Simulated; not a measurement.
`[F][Zn][C]1=CCS1` → 3 C• + F• + 3 H• + S• + Zn (atom)  (atomization)

Gas-phase electronic energies from the program, PBE0-D4/def2-TZVP geometries. CBS: MP2 limit from def2 TZ/QZ plus the TZ coupled-cluster correction, frozen cores. This one scheme is used for every species, atoms too. For atomizations the MP2-based limit and the directly extrapolated one differ by several kJ/mol either way, and by 10 to 25 for some Ge, Se and Sn compounds, so smaller differences from it don't rank the levels. Functionals use def2-TZVPP. Open shells (•) are unrestricted, without spin–orbit coupling. Spin–orbit coupling would lower the free atoms: a little for C, F, S. Bonds to Zn are less sure, by a few kJ/mol each and by 10 to 20 or more in all where they break to atoms, as the def2 sets lack core-valence functions. Scalar relativity is left out up to krypton. Each species was taken in one conformer, which may not be the lowest.

| level | ΔE (kJ/mol) | difference from CCSD(T)/CBS |
| --- | --- | --- |
| revPBE-D4 | 3429.0 | 33.5 |
| r2SCAN-D4 | 3434.6 | 39.1 |
| B97M-V | 3403.4 | 7.9 |
| r2SCAN0-D4 | 3353.5 | -42.0 |
| CAM-B3LYP-D4 | 3388.5 | -7.0 |
| BHLYP | 3198.7 | -196.8 |
| MP2/def2-QZVPP | 3492.4 | 96.9 |
| SCS-MP2/def2-QZVPP | 3423.8 | 28.3 |
| HF/CBS(def2) | 2367.9 | -1027.6 |
| MP2/CBS(def2) | 3532.7 | 137.2 |
| CCSD(T)/CBS | 3395.5 | 0 |

Largest T1 diagnostic among the species: 0.017.

At CCSD(T), def2-SVP lies −204.2 kJ/mol from the extrapolated value and def2-TZVPP −104.1 kJ/mol: correlation converges slowly with the basis, and small sets miss more of it in the bonded molecule than in its fragments. In def2-TZVPP, CCSD(T) changes the Hartree–Fock value by +936.9 kJ/mol (the triples alone add +80.4 kJ/mol) and MP2 changes it by +1074.1 kJ/mol; breaking electron pairs costs correlation energy, which Hartree–Fock lacks.

Wall times of runs on species here (9 atoms): revPBE-D4/def2-TZVPP single point, 2.4 s; PBE0-D4/def2-TZVPP single point, 4 s; r2SCAN-D4/def2-TZVPP single point, 5.5 s; B3LYP-D4/def2-TZVPP single point, 6.5 s; B97M-V/def2-TZVPP single point, 12 s; PBE0-D4/def2-TZVP vibrational analysis, 2.8 min. They ran on 4 threads of Arm Neoverse V2. The hosts were shared, and the program was a development build.
